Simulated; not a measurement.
Results of a calculation; reference values are marked as such.
All-electron atom: Pa30+ in [Xe] 4f5 6s2 (not the ground configuration). Level of theory: scalar-relativistic Kohn-Sham, BLYP, spin-polarised, spherical densities, finite nucleus; open shells are filled with parallel spins first (spin-orbit coupling, left out, can overturn this in heavy ions); Fermi nuclear charge, rms radius 5.6995 fm (a radial shooting solver on a logarithmic mesh with Libxc functionals).

Local quantities along the radius. ELF = 1/(1 + alpha^2) is the electron localisation function; alpha = (tau - tau_W)/tau_unif compares the Pauli kinetic energy density with that of the uniform gas (summed over spins); s = |grad rho|/(2 (3 pi^2)^(1/3) rho^(4/3)) is the reduced gradient; -r V(r) is the screened charge that the Kohn-Sham potential of spin up presents (atomic units); 4 pi r^2 rho is in e/bohr. tau is taken from the large components.

| r (bohr) | ELF | alpha | s | -r V(r) | 4 pi r^2 rho |
|---|---|---|---|---|---|
| 0.0009499 | 1.000 | 0.02096 | 0.9546 | 90.49 | 19.50 |
| 0.001247 | 0.999 | 0.02370 | 0.8422 | 90.30 | 27.77 |
| 0.001637 | 0.999 | 0.02769 | 0.7582 | 90.06 | 38.84 |
| 0.002148 | 0.999 | 0.03372 | 0.6989 | 89.75 | 53.08 |
| 0.002842 | 0.998 | 0.04356 | 0.6610 | 89.33 | 70.95 |
| 0.003731 | 0.996 | 0.05965 | 0.6450 | 88.80 | 90.39 |
| 0.004897 | 0.992 | 0.08848 | 0.6491 | 88.12 | 109.5 |
| 0.006428 | 0.980 | 0.1444 | 0.6726 | 87.27 | 124.5 |
| 0.008437 | 0.936 | 0.2621 | 0.7109 | 86.19 | 131.1 |
| 0.01107 | 0.789 | 0.5175 | 0.7425 | 84.85 | 127.8 |
| 0.01454 | 0.504 | 0.9922 | 0.7038 | 83.19 | 118.9 |
| 0.01908 | 0.338 | 1.399 | 0.5215 | 81.15 | 116.7 |
| 0.02504 | 0.434 | 1.143 | 0.3197 | 78.72 | 133.2 |
| 0.03287 | 0.664 | 0.7107 | 0.2904 | 75.84 | 163.4 |
| 0.04349 | 0.741 | 0.5913 | 0.3888 | 72.33 | 179.1 |
| 0.05709 | 0.560 | 0.8870 | 0.4768 | 68.39 | 160.5 |
| 0.07494 | 0.348 | 1.367 | 0.3483 | 63.97 | 141.1 |
| 0.09836 | 0.544 | 0.9163 | 0.2045 | 59.25 | 159.2 |
| 0.1291 | 0.727 | 0.6124 | 0.3469 | 54.30 | 166.1 |
| 0.1695 | 0.464 | 1.074 | 0.5335 | 49.31 | 115.3 |
| 0.2224 | 0.307 | 1.501 | 0.2381 | 44.52 | 88.14 |
| 0.292 | 0.692 | 0.6666 | 0.2560 | 40.23 | 100.7 |
| 0.3832 | 0.575 | 0.8603 | 0.5411 | 36.57 | 70.89 |
| 0.503 | 0.335 | 1.407 | 0.5550 | 33.94 | 37.15 |
| 0.6603 | 0.516 | 0.9685 | 0.6822 | 32.30 | 22.19 |
| 0.8736 | 0.232 | 1.819 | 1.004 | 31.28 | 9.262 |
| 1.147 | 0.456 | 1.092 | 1.607 | 30.77 | 3.399 |
| 1.505 | 0.803 | 0.4955 | 4.918 | 30.51 | 0.4934 |
| 1.976 | 0.777 | 0.5356 | 23.69 | 30.87 | 0.01367 |

On this mesh the ELF has minima near r = 0.019, 0.075, 0.19, 0.50, 0.87 bohr, which separate the shells, and maxima near 0.043 (0.74), 0.13 (0.73), 0.33 (0.70), 0.66 (0.52), 1.7 (0.83).

The calculation behind this took 0.25 s (wall time) on one thread of Arm Neoverse V2. The host was shared, so the time is rough.
